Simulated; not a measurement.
A set of 12 reactions (ligand exchange), with CCSD(T)/CBS values in kJ/mol:

```json
{"reaction": "`BOB1CO1` + `CB[SiH2]S` → `BS[SiH2]BC` + `OB1CO1`", "ΔE": "24.1"}
{"reaction": "`[SiH3][GeH2][SH]` + `OBN[SiH3]` → `OBN([SiH3])[SiH3]` + `[SH][GeH3]`", "ΔE": "-29.7"}
{"reaction": "`[CH3][Al]([F])[C]#N` + H₂S → `[CH3][Al]([F])[SH]` + `C#N`", "ΔE": "-46.4"}
{"reaction": "`O=C[SiH](O)Cl` + `[OH][GeH3]` → `O[SiH](Cl)[O][GeH3]` + `C=O`", "ΔE": "-151.4"}
{"reaction": "`C#[C][SnH2][CH3]` + HCl → `[CH3][SnH2][Cl]` + `C#C`", "ΔE": "-77.5"}
{"reaction": "`S[SiH]1CC1` + HCl → `Cl[SiH]1CC1` + H₂S", "ΔE": "-34.0"}
{"reaction": "`CB(F)BC=N` + NH₃ → `N=CBN` + `CBF`", "ΔE": "-170.9"}
{"reaction": "`[NH2][Sn][SH]` + CH₃OH → `C[O][Sn][NH2]` + H₂S", "ΔE": "35.2"}
{"reaction": "`[CH3][SbH][SH]` + NH₃ → `[CH3][SbH][NH2]` + H₂S", "ΔE": "66.6"}
{"reaction": "`CB(Cl)OC(C)=O` + H₂Se → `CB(Cl)[SeH]` + `CC(=O)O`", "ΔE": "26.4"}
{"reaction": "`CB(F)[SiH2]F` + `N=C(N)S` → `N=C(S)N[SiH2]F` + `CBF`", "ΔE": "-103.4"}
{"reaction": "`[GeH3][GeH2][SiH2][GeH2][GeH3]` + `CNC` → `C[N](C)[GeH3]` + `[GeH3][SiH2][GeH2][GeH3]`", "ΔE": "42.4"}
```

Gas-phase electronic energies from the program, PBE0-D4/def2-TZVP geometries. CBS: MP2 limit from def2 TZ/QZ plus the TZ coupled-cluster correction, frozen cores. This one scheme is used for every species. Functionals use def2-TZVPP. def2 core potentials past Kr. For Ge, Sb, Se, Sn outer-core shells are correlated without core-valence functions, which leaves a few kJ/mol of doubt a bond. Scalar relativity is left out up to krypton. One conformer a species, not always the lowest.

Question: Give the mean, mean absolute and largest difference (level minus CCSD(T)/CBS, kJ/mol) for: r2SCAN-D4, PBE0-D4, ωB97X-V, ωB97M-V, B2PLYP, PBE, PBE0, HF/def2-TZVPP, MP2/def2-TZVPP, CCSD/def2-TZVPP, HF/def2-QZVPP, SCS-MP2/def2-QZVPP, MP2/CBS(def2), CCSD/CBS(def2). (Best estimate.)

Answer: the program gave:
```tsv
level	mean	mean absolute	largest
r2SCAN-D4	1.3	3.8	7.1
PBE0-D4	3.9	7.3	13.8
ωB97X-V	0.7	3.1	7.1
ωB97M-V	0.2	2.4	6.9
B2PLYP	-0.1	2.5	-6.1
PBE	5.6	10.1	23.9
PBE0	4.3	7.3	16.5
HF/def2-TZVPP	-1.6	12.0	26.8
MP2/def2-TZVPP	-2.5	4.5	9.7
CCSD/def2-TZVPP	0.3	3.5	7.7
HF/def2-QZVPP	-2.1	12.9	28.2
SCS-MP2/def2-QZVPP	-2.7	4.1	-8.0
MP2/CBS(def2)	-2.7	3.8	-9.4
CCSD/CBS(def2)	0.0	1.6	5.1
```

The largest T1 diagnostic in the set is 0.017, for `C[O][Sn][NH2]` (customary mark 0.02).

CCSD(T)/CBS is a level of theory with its own doubt, and the functionals carry their triple-zeta basis error, so these figures describe this set and don't rank the functionals.

Wall-clock times of runs on species here (2 to 17 atoms): PBE0-D4/def2-TZVPP single point (42 runs), 0.2 to 7 s each on 2 to 6 threads, plus one NVIDIA H100 GPU for 3 of the runs; wB97X-V/def2-TZVPP single point (42 runs), 0.45 to 20 s each on 2 to 6 threads, plus one NVIDIA H100 GPU for 3 of the runs; MP2/def2-QZVPP single point (32 runs), 3.2 to 50 s each on 2 to 6 threads, plus one NVIDIA H100 GPU for 3 of the runs; PBE0-D4/def2-TZVP vibrational analysis (34 runs), 1.5 s to 5.2 min each on 2 to 4 threads, plus one NVIDIA H100 GPU for one of the runs. They ran on various AMD EPYC, Arm Neoverse and Intel Xeon processors (where recorded). Some hosts and some GPUs were shared with other jobs. The program was a development build.
